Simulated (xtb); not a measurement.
xtb input:

```bash
xtb mol.xyz --gfn 2 --sp --chrg 0 --uhf 0
```
mol.xyz:
```
3

F     -0.00000000    -0.00000000    -1.19889826
B      0.00000000     0.00000000     0.08714772
O      0.00000000     0.00000000     1.29429322
```

### Question
What final total energy does it print?

### Answer
-10.12237 Eh (GFN2-xTB).
